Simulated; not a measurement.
Reactions of `CS[CH2][SnH3]`.

Computed with an electronic-structure code on PBE0-D4/def2-TZVP structures; ΔE is electronic, products minus reactants. CBS: MP2 limit from def2 TZ/QZ plus the TZ coupled-cluster correction, frozen cores. This one scheme is used for every species. No spin–orbit coupling; open shells (•) take unrestricted orbitals. def2 core potentials past Kr. For Se, Sn outer-core shells are correlated without core-valence functions, which leaves a few kJ/mol of doubt a bond. Scalar relativity is left out up to krypton. Each species was taken in one conformer, which may not be the lowest.

```
                                                    reaction  HF/CBS(def2) (eV)
`CS[CH2][SnH3]` + ethylmethylamine → `CC[NH][SnH3]` + `CCSC`              -0.38
          `CS[CH2][SnH3]` → `C[S][SnH3]` + `[CH2]` (triplet)               2.07
                           `CS[CH2][SnH3]` → `SC[CH2][SnH3]`              -0.01
              `CS[CH2][SnH3]` + H₂Se → `CSC[SeH]` + `[SnH4]`               0.25
                             `CS[CH2][SnH3]` → `CC[S][SnH3]`              -0.92
                    `CS[CH2][SnH3]` → `[CH2]SC`• + `[SnH3]`•               1.67
           `CS[CH2][SnH3]` + ethanol → `CC[O][SnH3]` + `CSC`              -0.50
```

Give the CCSD(T)/CBS values in the same order. (Best estimate.)

The program gave: -0.39, 3.73, 0.00, 0.29, -0.85, 2.85, -0.35 eV.

Largest T1 diagnostic: 0.018, for `[CH2]SC`•.

Wall times of runs on species here (3 to 13 atoms): PBE0-D4/def2-TZVP relaxation (16 runs), 2.4 to 34 s each; PBE0-D4/def2-TZVP vibrational analysis (12 runs), 1.9 s to 3.5 min each. They ran on 2 to 4 threads of various AMD EPYC, Arm Neoverse and Intel Xeon processors (where recorded). Some hosts were shared, and the program was a development build.
